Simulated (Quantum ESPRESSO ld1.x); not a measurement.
All-electron atom: the uranium ion U2+ in [Rn] 5f(up 3, down 1) (spins set by hand, not the high-spin state).

Calculated with ld1.x of Quantum ESPRESSO 7.5: scalar-relativistic Kohn-Sham, LDA (Slater exchange, Perdew-Wang correlation), spin-polarised, spherical densities, point nucleus.

Energy parts (Ry):
| part | energy |
|---|---|
| total | -55928.918 |
| kinetic | 65846.626 |
| electron-nucleus | -141621.326 |
| Hartree | 20761.671 |
| exchange-correlation | -915.889 |

Orbitals (lengths in bohr, moments of r in powers of bohr; <r^-3> diverges for s and p1/2):
| orbital | occ. | eigenvalue (Ry) | <r^4> | <r> | <r^-3> |
|---|---|---|---|---|---|
| 1s up | 1 | -8528.3274 | 1.955e-07 | 0.01364 | - |
| 1s down | 1 | -8528.3275 | 1.955e-07 | 0.01364 | - |
| 2s up | 1 | -1595.1968 | 0.00002679 | 0.05730 | - |
| 2s down | 1 | -1595.1963 | 0.00002679 | 0.05730 | - |
| 2p up | 3 | -1324.9903 | 0.00002443 | 0.05341 | 47500 |
| 2p down | 3 | -1324.9899 | 0.00002443 | 0.05341 | 47500 |
| 3s up | 1 | -403.2021 | 0.0009461 | 0.1479 | - |
| 3s down | 1 | -403.1908 | 0.0009461 | 0.1479 | - |
| 3p up | 3 | -328.2454 | 0.001130 | 0.1522 | 11520 |
| 3p down | 3 | -328.2338 | 0.001130 | 0.1522 | 11520 |
| 3d up | 5 | -263.3533 | 0.0008718 | 0.1384 | 1280 |
| 3d down | 5 | -263.3441 | 0.0008718 | 0.1384 | 1280 |
| 4s up | 1 | -103.1595 | 0.01916 | 0.3203 | - |
| 4s down | 1 | -103.1509 | 0.01916 | 0.3203 | - |
| 4p up | 3 | -78.6845 | 0.02667 | 0.3452 | 3030 |
| 4p down | 3 | -78.6766 | 0.02667 | 0.3452 | 3030 |
| 4d up | 5 | -54.1179 | 0.03355 | 0.3582 | 306.7 |
| 4d down | 5 | -54.1093 | 0.03353 | 0.3582 | 306.7 |
| 4f up | 7 | -28.0578 | 0.03880 | 0.3547 | 68.45 |
| 4f down | 7 | -28.0457 | 0.03875 | 0.3547 | 68.45 |
| 5s up | 1 | -23.4692 | 0.3468 | 0.6669 | - |
| 5s down | 1 | -23.4291 | 0.3457 | 0.6664 | - |
| 5p up | 3 | -15.8949 | 0.5771 | 0.7522 | 717.9 |
| 5p down | 3 | -15.8427 | 0.5749 | 0.7514 | 720.0 |
| 5d up | 5 | -7.9671 | 1.213 | 0.8867 | 58.64 |
| 5d down | 5 | -7.9018 | 1.209 | 0.8856 | 58.88 |
| 5f up | 3 | -1.0286 | 19.55 | 1.528 | 5.098 |
| 5f down | 1 | -0.9613 | 21.88 | 1.554 | 5.016 |
| 6s up | 1 | -4.3260 | 8.637 | 1.481 | - |
| 6s down | 1 | -4.2534 | 8.742 | 1.484 | - |
| 6p up | 3 | -2.5455 | 21.25 | 1.833 | 112.0 |
| 6p down | 3 | -2.4867 | 21.80 | 1.843 | 110.2 |

The highest occupied level is 5f down at -13.079 eV. Summed over all electrons, <r^2> = 58.29 bohr^2, which gives a Langevin (diamagnetic) susceptibility term of -46.2 x 10^-6 cm^3/mol.

Cost: the run behind this took 1.6 s of wall time on one thread (processor not recorded).
